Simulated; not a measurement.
Rg I, configuration [Rn] 5f14 6d10 7s1 (a chosen configuration; the ground configuration is not known).

All-electron calculation, scalar-relativistic Kohn-Sham, PBE, spin-unpolarised, spherical densities, point nucleus. Program: a radial shooting solver on a logarithmic mesh with Libxc functionals.

Energy parts (eV):
total: -1249656.87
kinetic: 1671077.63
electron-nucleus: -3348175.69
Hartree: 445754.05
exchange-correlation: -18312.87

Orbitals (lengths in bohr, moments of r in powers of bohr; <r^-3> diverges for s and p1/2; r(max) is where P^2 peaks):
orbital  occ.  eigenvalue (eV)  <r^-3>    r(max)      <r^2>
1s          2        -188950.9       -  0.005326  0.0001430
2s          2        -38301.37       -   0.03465   0.002086
2p          6        -28724.48  111500   0.03225   0.002181
3s          2        -10225.09       -    0.1004    0.01361
3p          6        -7672.881   29240    0.1093    0.01640
3d         10        -6141.121    2591   0.09051    0.01400
4s          2        -2898.477       -    0.2228    0.06091
4p          6        -2074.958    8453    0.2499    0.07746
4d         10        -1491.988   705.3    0.2527    0.08358
4f         14        -946.5295   165.4    0.2131    0.07579
5s          2        -739.3907       -    0.4450     0.2361
5p          6        -467.1801    2392    0.5110     0.3189
5d         10        -256.1649   175.4    0.5625     0.4114
5f         14         -63.0027   29.25    0.6258     0.6216
6s          2        -127.3907       -    0.8869     0.9977
6p          6         -56.0434   458.2     1.085      1.612
6d         10          -6.3351   16.71     1.445      4.116
7s          1          -8.4825       -     2.140      7.446

The highest occupied level is 6d at -6.335 eV. Summed over all electrons, <r^2> = 78.24 bohr^2, which gives a Langevin (diamagnetic) susceptibility term of -62 x 10^-6 cm^3/mol. The density falls to 0.001 e/bohr^3 at r = 4.35 bohr.

Timing: the run behind this took 0.24 s of wall time on one thread (processor not recorded).
